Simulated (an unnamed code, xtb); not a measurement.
# Relative energy of two structures of C2H7AlClN

Structure I: `[CH3][Al]([Cl])[CH2]N`, a singlet. Structure II: a singlet given by its coordinates. Both are isolated molecules in the gas phase, relaxed with PBE0-D3(BJ)/def2-SVP; the shapes shown needn't be the lowest conformers.

I (Å):

| atom | x (Å) | y (Å) | z (Å) |
| --- | --- | --- | --- |
| C | -1.4346 | -2.0681 | 0.1777 |
| C | 0.0537 | 1.0374 | -0.1717 |
| Al | 0.0404 | -0.9261 | -0.3885 |
| Cl | 1.7176 | -1.8642 | -1.2910 |
| N | -1.1203 | 1.6508 | 0.4623 |
| H | -2.2460 | -1.5036 | 0.6638 |
| H | -1.8666 | -2.6050 | -0.6836 |
| H | -1.0880 | -2.8412 | 0.8837 |
| H | 0.9576 | 1.3378 | 0.3905 |
| H | 0.2131 | 1.5132 | -1.1574 |
| H | -1.9684 | 1.4362 | -0.0585 |
| H | -1.2677 | 1.2732 | 1.3963 |

II (Å):

```xyz
12

C    -2.3424   -0.7951   -1.2352
C     0.2783    0.5550    0.5503
Al   -1.3261   -0.5352    0.4051
Cl   -1.8878   -1.5904    2.1765
N    -0.9498    1.3680    0.9442
H    -2.0802   -0.0547   -2.0086
H    -2.1523   -1.7940   -1.6617
H    -3.4266   -0.7255   -1.0511
H     1.0055    0.5061    1.3698
H     0.7472    0.9892   -0.3419
H    -0.9753    1.6077    1.9336
H    -1.0983    2.2166    0.4019
```

Close contacts (Å): C1–Al3 1.95, C2–Al3 1.95, C2–N5 1.52, Al3–Cl4 2.14, Al3–N5 2.01, C1–H6 1.10, C1–H7 1.10, C1–H8 1.10, C2–H9 1.10, C2–H10 1.10, N5–H11 1.02, N5–H12 1.02.

Runs give these differences E(II) − E(I): GFN2-xTB −6.3 kcal/mol; HF/STO-3G −9.6 kcal/mol (at GFN2-xTB geometries); r2SCAN-D4/def2-SVP −11.7 kcal/mol (at GFN2-xTB geometries).

Question: Estimate E(II) − E(I) at the level CCSD(T)/def2-SVP + ΔMP2/def2-TZVPP.

Answer: Calculated at CCSD(T)/def2-SVP + ΔMP2/def2-TZVPP: E(II) − E(I) = −12.4 kcal/mol, so structure II lies lower.

The same difference at several levels:

```tsv
level	geometry	E(II) − E(I) (kcal/mol)	departure from the last row (kcal/mol)	job, with rough time for the two
GFN2-xTB	GFN2-xTB	−6.3	+6.2	optimisation
HF/STO-3G	GFN2-xTB	−9.6	+2.8	single point, 0.96 s
r2SCAN-D4/def2-SVP	GFN2-xTB	−11.7	+0.7	single point, 8.4 s
PBE0-D3(BJ)/def2-SVP	PBE0-D3(BJ)/def2-SVP	−12.7	−0.2	optimisation, 1.8 min
HF/def2-SVP	PBE0-D3(BJ)/def2-SVP	−12.4	0.0	part of the CCSD(T) run
MP2/def2-SVP	PBE0-D3(BJ)/def2-SVP	−14.3	−1.9	part of the CCSD(T) run
CCSD(T)/def2-SVP	PBE0-D3(BJ)/def2-SVP	−13.8	−1.4	single point
CCSD(T)/def2-SVP + ΔMP2/def2-TZVPP	PBE0-D3(BJ)/def2-SVP	−12.4		single point, 75 s
```

None of the levels shown reverses the order. The largest departure from CCSD(T)/def2-SVP + ΔMP2/def2-TZVPP is that of GFN2-xTB, 6.2 kcal/mol. The last row adds to CCSD(T) the change of the MP2 difference between the two basis sets, here +1.4 kcal/mol.

With thermal terms from frequencies at re-optimised GFN2-xTB minima (ideal gas, soft modes damped towards free rotors, one conformer each, 298.15 K, 1 atm): the zero-point term adds +0.5 kcal/mol; ΔH is −12.2 and ΔG −11.2 kcal/mol.

The correlated steps freeze 13 core orbitals. Codes used: unnamed code, xtb 6.7.1; the last row on 2 threads of AMD EPYC (Zen 3) on a shared host.

Wall times with 12 atoms in the input: unnamed code (10 runs), 0.45 to 79 s each. They ran on 2 threads of AMD EPYC (Zen 3). Each time covers all that its run computed. The machines were shared, so the times are rough. The unnamed code was a development build.
